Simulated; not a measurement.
Input:

Input:
```yaml
crystal:
  periodic: [false, false, false]
  atoms:
    - {symbol: C, position_ang: [-1.70247716, 0.40861166, 0.05612660]}
    - {symbol: C, position_ang: [-1.14551551, -0.58957546, 0.75642688]}
    - {symbol: C, position_ang: [0.37163249, -0.79889547, 0.57771698]}
    - {symbol: C, position_ang: [1.10020115, 0.10325037, -0.34161312]}
    - {symbol: N, position_ang: [1.54147121, 0.87314363, -1.08420951]}
    - {symbol: H, position_ang: [-2.77364825, 0.60733457, 0.13996225]}
    - {symbol: H, position_ang: [-1.17850729, 1.09109328, -0.63303167]}
    - {symbol: H, position_ang: [0.55616880, -1.82331349, 0.23617418]}
    - {symbol: H, position_ang: [0.86264248, -0.72746638, 1.55441779]}
basis:
  gaussian:
    orbitals: def2-TZVPD
hamiltonian:
  xc: {name: revPBE}
total_charge: -1
output: {forces: true}
```

### Question
Which total energy does the run end on?

### Answer
-209.53505 Eh (revPBE/def2-TZVPD). The basis has 221 functions.
